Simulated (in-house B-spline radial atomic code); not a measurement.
Orbital energies and mean radii along the 83-electron series, configuration 1s2 2s2 2p6 3s2 3p6 3d10 4s2 4p6 4d10 4f14 5s2 5p6 5d10 5f5/2(1) 6s2 6p1/2(2). The effective charge is n√(-2ε), a non-relativistic measure. Computed with a B-spline radial code for spherical atoms: Dirac-Hartree-Fock, jj configuration that fills j = l - 1/2 first, finite nuclei.

| ion | Z | energy of 5s1/2 (Eh) | mean radius of 5s1/2 (bohr) | energy of 5p3/2 (Eh) | mean radius of 5p3/2 (bohr) | energy of 6s1/2 (Eh) | mean radius of 6s1/2 (bohr) | energy of 6p1/2 (Eh) | mean radius of 6p1/2 (bohr) | effective charge of 5s1/2 |
| --- | --- | --- | --- | --- | --- | --- | --- | --- | --- | --- |
| Np10+ | 93 | -18.443 | 0.65465 | -13.627 | 0.75225 | -6.764 | 1.32 | -5.9273 | 1.4112 | 30.367 |
| Pu11+ | 94 | -19.976 | 0.63994 | -14.89 | 0.73509 | -7.6081 | 1.2735 | -6.7197 | 1.3561 | 31.604 |
| Am12+ | 95 | -21.571 | 0.62576 | -16.201 | 0.71871 | -8.4921 | 1.2305 | -7.5515 | 1.3057 | 32.842 |
| Cm13+ | 96 | -23.229 | 0.61209 | -17.56 | 0.70304 | -9.4159 | 1.1906 | -8.4226 | 1.2593 | 34.08 |

Task: How does the screening of 5s1/2 change?

Result: Z less the effective charge goes from 62.63 at Z = 93 to 61.92 at Z = 96; as the effective charge is taken from the energy by the non-relativistic formula, relativistic binding enters this too.

Run times: 4 timed runs behind this took 1.2 to 1.7 s of wall time each, on one thread (processor not recorded).
